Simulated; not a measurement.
Er3+, 65 electrons, occupied as [Xe] 4f11.

All-electron calculation, scalar-relativistic Kohn-Sham, LDA (Slater exchange, Perdew-Wang correlation), spin-polarised, spherical densities, finite nucleus; open shells are filled with parallel spins first (spin-orbit coupling, left out, can overturn this in heavy ions); Fermi nuclear charge, rms radius 5.2516 fm. Program: a radial shooting solver on a logarithmic mesh with Libxc functionals.

Energy parts (eV):
total: -355793.77
kinetic: 385573.31
electron-nucleus: -871213.05
Hartree: 137148.51
exchange-correlation: -7302.54

Orbitals (lengths in bohr, moments of r in powers of bohr; <r^-3> diverges for s and p1/2; r(max) is where P^2 peaks; r(90%) holds 90 % of the orbital's charge):
orbital  occ.  eigenvalue (eV)   r(max)   <1/r>  <r^-3>  r(90%)
1s down     1        -57343.30  0.01287   77.48       -  0.0370
1s up       1        -57343.30  0.01287   77.48       -  0.0370
2s up       1        -9662.828  0.07330   18.04       -   0.134
2s down     1        -9662.765  0.07330   18.04       -   0.134
2p up       3        -8555.275  0.05957   16.67   14310   0.125
2p down     3        -8555.230  0.05957   16.67   14310   0.125
3s up       1        -2191.559   0.2074   6.648       -   0.331
3s down     1        -2190.185   0.2074   6.651       -   0.331
3p up       3        -1854.522   0.2040   6.214    3080   0.336
3p down     3        -1853.156   0.2040   6.217    3083   0.336
3d up       5        -1431.147   0.1663   5.892   409.0   0.317
3d down     5        -1430.082   0.1663   5.895   409.4   0.317
4s up       1        -459.7962   0.4739   2.815       -   0.730
4s down     1        -457.0462   0.4738   2.814       -   0.730
4p up       3        -348.7239   0.4952   2.576   700.1   0.784
4p down     3        -346.0255   0.4952   2.575   699.2   0.784
4d up       5        -199.7718   0.5112   2.278   78.22   0.875
4d down     5        -197.1474   0.5113   2.275   78.03   0.876
5s up       1         -82.8339    1.100   1.085       -    1.76
5s down     1         -81.6075    1.104   1.077       -    1.78
5p up       3         -56.0661    1.249  0.9149   95.99    2.08
5p down     3         -55.1635    1.256  0.9065   93.69    2.10
4f up       7         -36.8438   0.5042   1.716   11.38    1.30
4f down     4         -34.5153   0.5055   1.698   11.17    1.33
5d up       0         -25.3838    1.702  0.6198   5.479    3.10
5d down     0         -24.9989    1.723  0.6110   5.257    3.14
6s up       0         -23.7312    2.683  0.4392       -    4.14
6s down     0         -23.5609    2.699  0.4370       -    4.17
6p up       0         -17.6137    3.213  0.3674   16.87    4.99
6p down     0         -17.4892    3.235  0.3655   16.69    5.02
5f up       0          -8.8679    4.070  0.2587  0.2122    7.11
5f down     0          -8.8303    4.107  0.2580  0.2248    7.15

The highest occupied level is 4f down at -34.515 eV. The density falls to 0.001 e/bohr^3 at r = 3.13 bohr. The electron density at the nucleus is 9.159e+05 e/bohr^3 (large components only). Summed over all electrons, <r^2> = 33.24 bohr^2, which gives a Langevin (diamagnetic) susceptibility term of -26.3 x 10^-6 cm^3/mol. Spin moment in Bohr magnetons: 3.

The calculation behind this took 0.31 s on one thread (processor not recorded).
